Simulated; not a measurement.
Program: an electronic-structure code.

input.yaml

```yaml
crystal:
  periodic: [false, false, false]
  atoms:
    - { symbol: Ga, position_ang: [0.323227, -1.631858, -0.126234] }
    - { symbol: H, position_ang: [1.746123, -1.949594, -0.716846] }
    - { symbol: H, position_ang: [-0.964632, -1.919051, -0.977087] }
    - { symbol: H, position_ang: [0.17023, -1.560272, 1.443749] }
    - { symbol: H, position_ang: [1.318405, 0.795038, -0.251409] }
    - { symbol: O, position_ang: [0.430518, 0.47269, -0.465318] }
    - { symbol: C, position_ang: [-0.555126, 1.298518, 0.162745] }
    - { symbol: H, position_ang: [-0.473783, 1.258192, 1.261273] }
    - { symbol: H, position_ang: [-0.462679, 2.336476, -0.192051] }
    - { symbol: H, position_ang: [-1.532282, 0.89976, -0.138824] }
basis:
  gaussian: { orbitals: def2-SVP }
hamiltonian:
  xc: r2scan
  dispersion: d4
neb:
  order_check: false
  images: 9
  f_tol: 0.5
  max_iterations: 8
  final_atoms:
    - { symbol: Ga, position_ang: [-0.09544298, -1.37048679, 0.41637597] }
    - { symbol: H, position_ang: [2.02492334, -1.01914041, -1.31491418] }
    - { symbol: H, position_ang: [-0.98695571, -1.72974584, -0.8135532] }
    - { symbol: H, position_ang: [0.7485184, -2.27272036, 1.35300125] }
    - { symbol: H, position_ang: [1.92453977, -0.41085331, -0.8684458] }
    - { symbol: O, position_ang: [-0.08153472, 0.35027548, 0.9026118] }
    - { symbol: C, position_ang: [-0.74424354, 1.38218317, 0.22124111] }
    - { symbol: H, position_ang: [-1.35084, 1.97609124, 0.92878906] }
    - { symbol: H, position_ang: [-0.01662702, 2.07326253, -0.24626175] }
    - { symbol: H, position_ang: [-1.42233654, 1.0210333, -0.57884626] }
  initial_path: idpp
  relax_end_points: true
```

Launched with:

```bash
$ dft run input.yaml --threads 2 --pin off --max-ram 3072MiB --backend cpu --events-out ev --progress --plain --runs-dir out
```

Task: Does this input run?

Result: The program refused the input.

```
Error: invalid value for `basis.gaussian`: such a run doesn't read neb.relax_end_points; remove what it names
```

Timing: the r2SCAN-D4/def2-SVP path search behind this (10 atoms in its input) lasted 0.02 s of wall time on 2 threads of Arm Neoverse V2. The host was shared, and the program was a development build.
